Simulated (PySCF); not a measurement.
H$_{6}$GaNO (SMILES N.[OH][GaH2]), singlet, at a GFN2-xTB geometry (such geometries of metal compounds can be far from the true shape); HF/6-31G, TDA run with PySCF.

The PySCF input:
```python
from pyscf import gto, scf, tdscf

mol = gto.Mole()
mol.atom = '''
    Ga   -0.345727   -0.137813    0.331759
    H     0.133480   -1.078313    1.456274
    H    -1.786997   -0.257487   -0.204090
    O     0.388596    1.433018    0.258961
    H     0.334730    2.257283    0.728752
    N     0.825891   -0.798781   -1.350163
    H     0.614019   -0.136893   -2.095703
    H     0.737725   -1.743587   -1.715265
    H     1.794587   -0.641477   -1.075033
'''
mol.basis = '6-31g'
mol.charge = 0
mol.spin = 0
mol.verbose = 3
mol.build()

mf = scf.RHF(mol)
mf.kernel()
td = mf.TDA()
td.nstates = 10
td.kernel()
td.analyze()
```

It wrote (shortened):

```
converged SCF energy = -2055.71343595608
Excitation energies (eV)
[ 7.5163134   8.32359944  8.86791677  9.19551315  9.51495585  9.80381163
 10.08613766 10.61479757 10.621457   11.1341127 ]

** Singlet excitation energies and oscillator strengths **
Excited State   1:      7.51631 eV    164.95 nm  f=0.0091
Excited State   2:      8.32360 eV    148.96 nm  f=0.0054
Excited State   3:      8.86792 eV    139.81 nm  f=0.0791
Excited State   4:      9.19551 eV    134.83 nm  f=0.0156
Excited State   5:      9.51496 eV    130.30 nm  f=0.2725
Excited State   6:      9.80381 eV    126.47 nm  f=0.0616
Excited State   7:     10.08614 eV    122.93 nm  f=0.0311
Excited State   8:     10.61480 eV    116.80 nm  f=0.0311
Excited State   9:     10.62146 eV    116.73 nm  f=0.0150
Excited State  10:     11.13411 eV    111.36 nm  f=0.2673
```
